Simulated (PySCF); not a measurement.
All of these have the formula C5H8OS. Method used: PySCF, TDDFT PBE0/def2-SVPD, vertical, gas phase, core orbitals frozen in the response. Geometries: GFN2-xTB; one conformer of each isolated species. Triplets are in the Tamm–Dancoff approximation.

Question: Rank by computed lowest singlet excitation energy, lowest first.
A. `CO[C@H]1CC=CS1`
B. `C=CCOC(C)=S`
C. `O=C1CCSCC1`
D. `C1[S@@](CCC=1C)=O`

Answer: B (3.42 eV), C (4.31 eV), D (4.55 eV), A (4.96 eV).

```tsv
SMILES	S1 (eV)	T1 (eV)	LUMO (eV)	gap (eV)	first f ≥ 0.01 (nm)	α (au)	S1 mainly
C=CCOC(C)=S	3.42	3.02	-1.33	5.18	226	88.5	H→L (100%)
O=C1CCSCC1	4.31	3.71	-0.80	5.94	194	78.9	H-1→L (97%)
CC1=C[S@](=O)CC1	4.55	4.22	-0.60	5.98	219	81.1	H→L (98%)
CO[C@H]1CC=CS1	4.96	3.74	0.29	6.32	225	82.2	H→L+1 (91%)
```

H and L stand for HOMO and LUMO.

Timing: 4 timed runs behind this (TDDFT PBE0/def2-SVPD; inputs of 15 atoms) needed 29 to 56 s of wall time each, on one thread of Arm Neoverse N1 or Arm Neoverse V2 (where recorded). Some hosts were shared with other jobs.
